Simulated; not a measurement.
A geometry optimisation was started from the structure below. SnF2 (intended: SMILES [F][Sn][F]), every atom displaced at random, sigma 0.10 A.

```xyz
3

Sn     0.0468    -0.0134     0.7911
F      0.6893     1.3343    -0.4339
F     -0.7360    -1.3208    -0.3572
```
Charge 0, spin multiplicity 1.

Problem. Where does a relaxation with PBE/def2-TZVP with def2 ECPs, restricted take it?

Solution. After 4 energy evaluations the energy has fallen by 1.61 kcal/mol and the intended bonds are there. The end point (C2v): minimum.

Final geometry:
Bond lengths (Å): Sn1–F2 1.961, Sn1–F3 1.961; angles (°): F2–Sn1–F3 96.8.

Bonds are judged by distance (1.2 times the sum of covalent radii, 1.32 for bridging hydrogen, 1.5 where pieces are held stiffly; atoms across a flat four-ring of two O, N, S or halogen bridges, and doubly bridged s-block atoms, are not joined).
